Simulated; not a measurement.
The same ligand exchange along the group B, Al, Ga.

Isolated molecules relaxed with PBE0-D4/def2-TZVP; ΔE leaves out vibrations. CCSD(T)/CBS is the MP2 limit (def2-TZVPP, def2-QZVPP) plus CCSD(T) − MP2 in def2-TZVPP, frozen cores. DFT in def2-TZVPP. For Br, Ga, Se outer-core shells are correlated without core-valence functions, which leaves a few kJ/mol of doubt a bond. Scalar relativity is left out up to krypton. One conformer a species, not always the lowest.

```csv
reaction,CCSD(T)/CBS(def2) (kJ/mol)
`C[Se]BF` + HBr → `FBBr` + `C[SeH]`,-8
`C[Se][AlH][F]` + HBr → `[F][AlH][Br]` + `C[SeH]`,-46
`C[Se][GaH][F]` + HBr → `[F][GaH][Br]` + `C[SeH]`,?
```

Question: Fill in the missing values. (An estimate is asked.)

Answer: the program gave: `C[Se][GaH][F]` + HBr → `[F][GaH][Br]` + `C[SeH]`: -18.8 kJ/mol.

Largest T1 diagnostic: 0.012, for `C[Se][GaH][F]`.

Wall times of runs on species here: PBE0-D4/def2-TZVP vibrational analysis (8 runs), 3.5 s to 2.2 min each. They ran on 2 to 4 threads of AMD EPYC 7R13 (where recorded). Some shared hosts; development build.
